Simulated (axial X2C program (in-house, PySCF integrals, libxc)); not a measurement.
# NhBr: from Re and ωe to a spectrum

A bond curve at the CCSD(T) level, with spin–orbit coupling, was computed with an axial X2C code built on PySCF integrals (basis Nh dyall-cv3z [14s16p11d8f1g], Br dyall-cv3z [8s9p6d4f1g] (cores contracted in-house)) for the state Ω = 0 (closed shell). Its fit gives Re = 2.6970 Å, ωe = 180.6 cm⁻¹, ωexe = 0.359 cm⁻¹ and αe = 1.027e-04 cm⁻¹; the masses are 286.0000 and 78.9183 u. Two-component means X2C with spin–orbit coupling and atomic mean-field Coulomb and Gaunt terms.

Correlated methods: 20 electrons correlated (number of frozen shells: Nh 6 s, 5 p, 3 d, 2 f; Br 3 s, 2 p, 1 d), 264 virtual spin orbitals or spinors in MP2, 110 natural virtuals in coupled cluster.

Q: Find the reduced mass, Be and the force constant.

A: From the CCSD(T) values: μ = 61.8512 u. Be = 16.8576/(μ Re²) = 0.03747 cm⁻¹. k = 5.8918×10⁻⁷ μ ωe² = 1.19 mdyn/Å.

Q: Estimate the centrifugal constant by the Kratzer relation.

A: D = 4Be³/ωe² = 6.45e-09 cm⁻¹.

Q: Give B0, the J = 1←0 line in GHz and the most populated J at 300 K (kT = 208.5 cm⁻¹).

A: B0 = Be − αe/2 = 0.03742 cm⁻¹; 2B0 = 2.244 GHz; J(max) ≈ √(kT/2B0) − 1/2 = 52.3, so J = 52.

Q: A Morse curve ties αe to the other constants (Pekeris). How well does that hold?

A: αe(Morse) = 6Be²/ωe × (√(ωexe/Be) − 1) = 9.774e-05 cm⁻¹; the CCSD(T) curve gives 1.027e-04 cm⁻¹, a ratio of 0.95.

Q: Where do the fundamental and the first overtone lie?

A: ν(1←0) = ωe − 2ωexe = 179.9 cm⁻¹; ν(2←0) = 2ωe − 6ωexe = 359.0 cm⁻¹.

The state is one determinant whose occupation by symmetry is held fixed; it was picked as the lowest of a PBE0 search that is not exhaustive. Coupled cluster ran in a truncated set of natural virtual spinors; the MP2 energy of the rest was added. (T) has no such correction and the atoms are truncated less, which lowers De at CCSD(T) by a hundredth of an eV or more.

Time and hardware: the run behind this (2 atoms in its input) took 2.3 min (wall time) on one thread of Arm Neoverse V2. The host was shared, so the time is rough.
